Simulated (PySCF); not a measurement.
These compounds are isomers of formula C₅H₆F₃P.

A. `C(/C=P/C=C/C)(F)(F)F`
B. `InChI=1S/C5H6F3P/c6-5(7,8)9-3-1-2-4-9/h1-2H,3-4H2`
C. `CC(C)=C=PC(F)(F)F`

Spectrum 1. 1H NMR (500 MHz, computed): δ 2.09 (s, 6H). 13C{1H} NMR (computed): δ 270.9 (C), 140.5 (C), 132.2 (C), 24.1 (CH3).

Spectrum 2. 1H NMR (500 MHz, computed): δ 6.15 (m, 2H), 2.92 (m, 4H). 13C{1H} NMR (computed): δ 143.5 (C), 137.6 (CH), 35.7 (CH2).

Spectrum 3. 1H NMR (500 MHz, computed): δ 8.21 (m, 1H), 7.27 (m, 1H), 6.97 (m, 1H), 2.22 (d, 3H). 13C{1H} NMR (computed): δ 176.0 (CH), 161.8 (CH), 148.6 (CH), 134.8 (C), 25.8 (CH3).

[PySCF 2.14.0 with density-fitted response routines: NMR shieldings at PBE0/pcSseg-1/GIAO; geometry: GFN2-xTB; rapidly exchanging positions averaged; one computed conformer; in vacuum; no relativistic terms]

References, each an isolated molecule treated in the same way: 1H (σ = 31.72 ppm), 13C (σ = 186.93 ppm) vs TMS. Splittings of carbon signals by F and P are missing where no couplings were computed. Where no couplings were computed, multiplicities follow the n + 1 count of equivalent neighbours, and m marks all less simple cases (inequivalent or close neighbours, rings, F or P nearby). Shifts are as computed. Against solution values, carbons near 30 ppm lie about +3 ppm off and those near 130 ppm about +5 ppm. Of 1211 compounds with measured shifts, 218 miss one by over three times the rms of a fit or turn the order of signals round; such compounds aren't used in these exercises.

Q: Which spectrum belongs to which compound?

A: 1–C, 2–B, 3–A.

- Spectrum 1 (C): 4 13C signals; δC 140.5 is a CF3 carbon; δC 132.2 is a fully substituted alkene carbon.
- Spectrum 2 (B): 3 13C signals; δC 143.5 is a CF3 carbon; δC 137.6 is an alkene CH.
- Spectrum 3 (A): 5 13C signals; δC 161.8 is an alkene CH; δC 148.6 is an alkene CH.

Timing: 3 timed runs behind this (PBE0/pcSseg-1 NMR shielding; inputs of 15 atoms) took 26 to 41 s of wall time each, on one thread of various AMD EPYC and Arm Neoverse processors. The hosts were shared with other jobs.
